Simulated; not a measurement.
Isolated molecules relaxed with PBE0-D4/def2-TZVP; ΔE leaves out vibrations. CCSD(T)/CBS adds triple-zeta CCSD(T) − MP2 to the extrapolated MP2 energy (def2 sets, frozen cores). This one scheme is used for every species. DFT in def2-TZVPP. Each species was taken in one conformer, which may not be the lowest. Close contacts that the SMILES don't draw, and that count in the energies: O···B 1.68 Å in `BC(N)=O`.

`BB[SiH2]C` + `NC=O` → `BC(N)=O` + `B[SiH2]C`  (formal exchange of groups at a B–B bond)

`BB[SiH2]C`:

```xyz
12

B     0.321   -1.599    1.859
B    -0.629   -0.607    1.030
Si    0.029   -0.149   -0.835
C    -0.001    1.702   -1.151
H     0.262   -2.794    1.756
H     1.223   -1.172    2.530
H    -1.666   -0.098    1.344
H    -0.912   -0.851   -1.761
H     1.392   -0.679   -1.124
H    -1.007    2.102   -1.002
H     0.312    1.921   -2.174
H     0.676    2.224   -0.471
```

`NC=O`:

Cartesian coordinates in Å:
```
N -0.229 0.651 -0.054
C 0.222 -0.618 0.054
O 1.286 -0.936 0.524
H 0.346 1.408 0.276
H -1.126 0.852 -0.457
H -0.500 -1.357 -0.344
```

`BC(N)=O`:

```xyz
8

B    -1.023    0.154   -0.868
C     0.160   -0.092    0.058
N     0.990    0.049    1.064
O     0.234   -0.962   -0.850
H    -2.079   -0.327   -0.583
H    -0.908    0.973   -1.731
H     0.846    0.776    1.741
H     1.780   -0.571    1.168
```

`B[SiH2]C`:

```xyz
10

B     0.313    1.359    1.224
Si    0.655   -0.105   -0.109
C    -0.867   -0.939   -0.821
H    -0.780    1.741    1.528
H     1.242    1.902    1.750
H     1.533   -1.125    0.542
H     1.462    0.499   -1.215
H    -1.504   -0.212   -1.330
H    -0.594   -1.714   -1.541
H    -1.458   -1.406   -0.029
```

| level | ΔE (kcal/mol) | difference from CCSD(T)/CBS |
| --- | --- | --- |
| PBE0-D4 | 1.2 | 0.8 |
| BHLYP-D4 | 2.4 | 2.0 |
| BLYP | 3.2 | 2.8 |
| PBE0 | 1.0 | 0.6 |
| CAM-B3LYP | 0.6 | 0.2 |
| LC-ωPBE | -1.5 | -1.9 |
| CCSD(T)/def2-SVP | -1.9 | -2.3 |
| MP2/def2-TZVPP | -1.7 | -2.1 |
| SCS-MP2/def2-QZVPP | -0.5 | -0.9 |
| MP2/CBS(def2) | -0.9 | -1.3 |
| CCSD(T)/CBS | 0.4 | 0 |

Largest T1 diagnostic among the species: 0.016.

At CCSD(T), def2-SVP lies −2.3 kcal/mol from the extrapolated value and def2-TZVPP −0.8 kcal/mol. Leaving LDA and LC-ωPBE aside and taking each functional with its dispersion term where it has one, the values, not all of them listed here, spread over 4.8 kcal/mol, from ωB97M-V to B97M-V. LDA lies −2.7 kcal/mol from PBE without D4.

CCSD(T)/CBS has its own doubt, a few kJ/mol and more with outer-core shells, so smaller differences from it don't rank the levels.

Wall-clock times of runs on species here (6 to 12 atoms): CCSD(T)/def2-SVP single point (4 runs), 0.25 to 4.8 s each on 2 to 4 threads; LC-wPBE/def2-TZVPP single point (4 runs), 0.45 to 4.1 s each on 2 to 4 threads; B97M-V/def2-TZVPP single point (4 runs), 0.85 to 15 s each on 2 to 4 threads; wB97M-V/def2-TZVPP single point (4 runs), 0.9 to 18 s each on 2 to 4 threads; MP2/def2-QZVPP single point (3 runs), 5.5 to 37 s each on 2 threads; PBE0-D4/def2-TZVP vibrational analysis (4 runs), 7 s to 3.5 min each on 2 to 4 threads. They ran on various AMD EPYC and Arm Neoverse processors. The hosts were shared, so the times are rough. The program was a development build.
